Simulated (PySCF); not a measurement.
Calculated NMR parameters of FC(F)(F)c1ccpcc1

```
Formula                               : C6H4F3P
SMILES                                : FC(F)(F)c1ccpcc1
Point group of the computed structure : C1
Carbon signals                        : 4
Proton signals                        : 2
```

Structure with atom numbers: `[F:1][C:2]([F:3])([F:4])[c:5]1[cH:6][cH:7][p:8][cH:9][cH:10]1` (H(Xn): hydrogen on atom n).

Non-relativistic Hamiltonian, single conformer, fast rotation and ring inversion assumed for equivalent nuclei, gas phase. σ from GIAO-PBE0/pcSseg-1; geometry: GFN2-xTB; PySCF 2.14.0 with density-fitted response routines.

δ = σ(ref) − σ, references computed at the same level: TMS for 1H (σref 31.72) and 13C (σref 186.93); 19F (σref 170.95) against CFCl3; 31P (σref 318.38) vs H3PO4.

```tsv
carbon	δC, type	δH (multiplicity)	HMBC from (2–3 bonds)	span of the C tensor (ppm)
C2	134.4, C	–	H(C6)/H(C10)	12
C5	136.7, C	–	H(C7)/H(C9), H(C6)/H(C10)	200
C6/C10	136.1, CH	8.55 (m)	H(C7)/H(C9), H(C6)/H(C10)	242
C7/C9	166.1, CH	9.47 (m)	H(C7)/H(C9), H(C6)/H(C10)	331
```

Other nuclei:
```
   atoms  nucleus                                     environment  δ (ppm)  σ (ppm)
F1/F3/F4      19F                         fluorine of a CF3 group    -76.7    247.7
      P8      31P  phosphorus bonded to 2 C, in a 6-membered ring    256.5     61.9
```

- δC 166.1, 136.1: aromatic CH.
- δC 136.7: substituted aromatic carbon.
- δC 134.4: CF3 carbon; 3 electronegative neighbours deshield it.
- δH 9.47, 8.55: hydrogen on an aromatic CH; it sits in the deshielding region of the aromatic ring current.

Splittings by 19F and 31P in the carbon and heteronuclear signals aren't shown, as no couplings were computed. Shifts are as computed. Against solution values, carbons near 30 ppm lie about +3 ppm off and those near 130 ppm about +5 ppm. Of 1211 compounds with measured shifts, 218 miss one by over three times the rms of a fit or turn the order of signals round; such compounds aren't used in these exercises. Unscaled 19F shifts against computed CFCl3 carry errors that often reach 10 to 50 ppm. Experimental scales use liquid or dissolved standards, which lie at an offset from isolated H3PO4. No couplings were computed; multiplicities are counted from neighbouring protons, with m where these are inequivalent, close in shift, in a saturated or five-membered ring or joined by F or P, and br s for small geminal =CH2 splittings.

Time and hardware: the PBE0/pcSseg-1 NMR shielding run behind this (14 atoms in its input) took 37 s (wall time) on one thread of Arm Neoverse V1, with a peak memory of 0.85 GiB. The host was shared with other jobs.
